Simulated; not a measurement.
Results of a calculation; reference values are marked as such.
Species: U4+. Configuration: [Rn] 5f2.

Code: a radial shooting solver on a logarithmic mesh with Libxc functionals. Model: scalar-relativistic Kohn-Sham, PBE, spin-polarised, spherical densities, finite nucleus; open shells are filled with parallel spins first (spin-orbit coupling, left out, can overturn this in heavy ions); Fermi nuclear charge, rms radius 5.8571 fm.

Energy parts (Ry):
| part | energy |
|---|---|
| total | -55917.7218 |
| kinetic | 65668.9625 |
| electron-nucleus | -141213.3565 |
| Hartree | 20567.5156 |
| exchange-correlation | -940.8435 |

Orbitals (lengths in bohr, moments of r in powers of bohr; r(90%) holds 90 % of the orbital's charge):
orbital  occ.  eigenvalue (Ry)  r(90%)
1s up       1        -8522.771  0.0253
1s down     1        -8522.771  0.0253
2s up       1        -1596.093  0.0896
2s down     1        -1596.093  0.0896
2p up       3        -1327.561  0.0874
2p down     3        -1327.561  0.0874
3s up       1        -405.1789   0.217
3s down     1        -405.1645   0.217
3p up       3        -330.5810   0.228
3p down     3        -330.5659   0.228
3d up       5        -265.6011   0.214
3d down     5        -265.5895   0.214
4s up       1        -105.3811   0.458
4s down     1        -105.3716   0.458
4p up       3        -80.99345   0.498
4p down     3        -80.98563   0.498
4d up       5        -56.36740   0.529
4d down     5        -56.35889   0.529
4f up       7        -30.27012   0.549
4f down     7        -30.25629   0.549
5s up       1        -25.63431   0.941
5s down     1        -25.58549   0.940
5p up       3        -18.09658    1.07
5p down     3        -18.03045    1.07
5d up       5        -10.12706    1.28
5d down     5        -10.04226    1.28
5f up       2         -2.96609    2.07
5f down     0         -2.87520    2.09
6s up       1         -6.22384    2.03
6s down     1         -6.13375    2.04
6p up       3         -4.30699    2.45
6p down     3         -4.23650    2.47
6d up       0         -2.42134    3.37
6d down     0         -2.38064    3.40
7s up       0         -2.24495    4.23
7s down     0         -2.21922    4.25
7p up       0         -1.72082    5.04

The highest occupied level is 5f up at -40.356 eV. The density falls to 0.001 e/bohr^3 at r = 3.43 bohr. The spin density at the nucleus is -5.99 e/bohr^3 (1s 0.02, 2s -0.52, 3s -4.47, 4s 4.40, 5s -20.36, 6s 14.93).

The run behind this needed 0.37 s of wall time on one thread (processor not recorded).
